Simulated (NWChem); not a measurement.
```tsv
	SMILES	formula	geometry optimised at
A	C[O][InH][CH3]	C2H7InO	PBE0/def2-SVP
B	O=C=N[SiH2]C=O	C2H3NO2Si	PBE0/def2-SVP
C	O=C[Si@H]1N=CO1	C2H3NO2Si	PBE0/def2-SVP
D	[SiH2]1OC(C=N1)=O	C2H3NO2Si	PBE0/def2-SVP
```

### Question
Rank by dipole moment, lowest first, as NWChem gives it at PBE/def2-SVP; def2 core potentials past Kr. Flexible species stand in one conformer each, which need not be the lowest.

### Answer
B (0.38 D), C (1.22 D), A (1.61 D), D (2.43 D)
